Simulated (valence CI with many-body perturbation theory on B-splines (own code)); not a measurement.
**Sensitivity of CI+MBPT for Rn21+**

Computed by configuration interaction combined with many-body perturbation theory (CI+MBPT): five valence electrons over a frozen Dirac-Fock core [Kr] 4d10 4f14, radial functions for each j: 6 s, 6 p, 5 d, 3 f, 1 g, with the one-electron correlation potential Σ1 (screened to all orders), the two-electron term Σ2, the three-electron term Σ3, Breit, model QED; selected single and double excitations, second order for the rest, scaled by the run's own slope (own B-spline code, finite nucleus).

No measured spectrum was set against this ion. As an estimate, levels hold to about 250 cm⁻¹ or 0.2 % of their energy and the worst to 1 %, as in measured heavy ions of charge 2 to 7; those with d or f electrons hold less well. The list stops below the first excitations out of the core.

The reference run has the lowest level (5s^2 5p1/2^2 5p3/2) J=3/2 and an ionisation energy of 559.947 eV. Its largest variational space holds 9999 state functions.

Levels are named by their leading jj configuration (3d3/2^4 stands for four electrons in 3d with j = 3/2), which in mixed levels can hold well under half, so a name can repeat and another be missing.

Changed runs:
A. scale of Σ1 1 → 0; scale of Σ2 1 → 0; three-electron term on → off; factor on the speed of light 1 → 100; QED terms on → off
B. three-electron term on → off
C. averaging of valence orbitals over low configurations on → off
D. Davidson iteration limit 60 → 3 (bad on purpose)

Excitation energies of the reference run in cm⁻¹, and shifts in cm⁻¹:

| Level | Reference | B | C | D |
| --- | --- | --- | --- | --- |
| (5s^2 5p1/2 5p3/2^2) J=3/2 | 309824 | -232 | +1.2 | 0 |
| (5s^2 5p1/2 5p3/2^2) J=5/2 | 333005 | -91 | +1.6 | 0 |
| (5s^2 5p1/2 5p3/2^2) J=1/2 | 362298 | -18 | +1.4 | 0 |
| (5s^2 5p3/2^3) J=3/2 | 676699 | -163 | +2.3 | 0 |
| (5s^2 5p1/2^2 5d3/2) J=3/2 | 677987 | +69 | +15 | 0 |
| Ionisation energy (eV) | 559.947 | +0.143 | +0.00091 | 0 |

Run A ends with another lowest level, (5s^2 5p1/2 5p3/2^2) J=3/2, and an ionisation energy of 555.245 eV.

Run D: The Davidson iterations stopped at their limit.

Run times: 5 timed runs behind this (1 unconverged or failed) lasted 72 to 89 s of wall time each (median 78 s), on one thread of Arm Neoverse V2. The hosts were shared with other jobs, which can slow a run.
